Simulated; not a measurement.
```yaml
crystal:
  periodic: [false, false, false]
  atoms:
    - {symbol: Li, position_ang: [-0.848720, -2.746784, -3.693009]}
    - {symbol: H, position_ang: [-1.029668, -2.910637, -1.879604]}
    - {symbol: Li, position_ang: [-0.929851, -2.867342, 0.001132]}
    - {symbol: H, position_ang: [-1.030862, -2.910834, 1.881733]}
    - {symbol: Li, position_ang: [-0.851118, -2.747067, 3.695279]}
    - {symbol: H, position_ang: [-1.028671, -0.931314, -3.842075]}
    - {symbol: Li, position_ang: [-1.017334, -0.936138, -1.876486]}
    - {symbol: H, position_ang: [-1.018406, -0.954257, 0.001130]}
    - {symbol: Li, position_ang: [-1.018767, -0.936266, 1.878773]}
    - {symbol: H, position_ang: [-1.031510, -0.931601, 3.844081]}
    - {symbol: Li, position_ang: [-0.947306, 0.950025, -3.785493]}
    - {symbol: H, position_ang: [-0.969275, 0.959646, -1.888789]}
    - {symbol: Li, position_ang: [-0.977661, 0.973538, 0.001126]}
    - {symbol: H, position_ang: [-0.970894, 0.959611, 1.891058]}
    - {symbol: Li, position_ang: [-0.950282, 0.949833, 3.787598]}
    - {symbol: H, position_ang: [-0.945306, 2.824659, -3.768033]}
    - {symbol: Li, position_ang: [-0.951223, 2.859421, -1.893388]}
    - {symbol: H, position_ang: [-1.002714, 2.929035, 0.001190]}
    - {symbol: Li, position_ang: [-0.952852, 2.859449, 1.895764]}
    - {symbol: H, position_ang: [-0.948418, 2.824575, 3.770339]}
    - {symbol: H, position_ang: [0.946568, -2.823260, -3.766559]}
    - {symbol: Li, position_ang: [0.949366, -2.857930, -1.892143]}
    - {symbol: H, position_ang: [0.998429, -2.927759, 0.001781]}
    - {symbol: Li, position_ang: [0.948184, -2.858000, 1.895731]}
    - {symbol: H, position_ang: [0.944165, -2.823196, 3.770113]}
    - {symbol: Li, position_ang: [0.948483, -0.948537, -3.783929]}
    - {symbol: H, position_ang: [0.967310, -0.958223, -1.887481]}
    - {symbol: Li, position_ang: [0.973145, -0.972009, 0.001932]}
    - {symbol: H, position_ang: [0.965873, -0.958281, 1.891192]}
    - {symbol: Li, position_ang: [0.945822, -0.948487, 3.787618]}
    - {symbol: H, position_ang: [1.030076, 0.932886, -3.840203]}
    - {symbol: Li, position_ang: [1.015130, 0.937533, -1.875129]}
    - {symbol: H, position_ang: [1.013744, 0.955657, 0.001982]}
    - {symbol: Li, position_ang: [1.013659, 0.937568, 1.878982]}
    - {symbol: H, position_ang: [1.026981, 0.932819, 3.844117]}
    - {symbol: Li, position_ang: [0.849893, 2.748416, -3.691549]}
    - {symbol: H, position_ang: [1.027592, 2.912185, -1.878002]}
    - {symbol: Li, position_ang: [0.925748, 2.868759, 0.001959]}
    - {symbol: H, position_ang: [1.026157, 2.912215, 1.882030]}
    - {symbol: Li, position_ang: [0.846811, 2.748291, 3.695432]}
basis:
  gaussian: {orbitals: def2-TZVP, initial_orbitals: start.molden}
total_charge: 1
magnetization: {spin_polarized: true, initial_magnetization: 1}
hamiltonian: {xc: {name: CAM-B3LYP}, dispersion: d4}
scf: {omitted_lower_state_checks: [starts]}
output: {orbitals: {seedname: orbitals}}
```

The file start.molden holds the orbitals of an earlier run on this structure, at another level or in another basis.

```sh
$ dft run in.yaml --threads 4 --pin off --events-out ev --progress --plain --max-ram 6963MiB
```

Does this run fit into the memory that it is given?

No. It has 400 basis functions, and the program plans for 8 GiB where 7 GiB are given.

The CAM-B3LYP-D4/def2-TZVP single point behind this (40 atoms in its input) lasted 15 s of wall time on 4 threads of AMD EPYC 7R43. The host was shared with other jobs. The program was a development build.
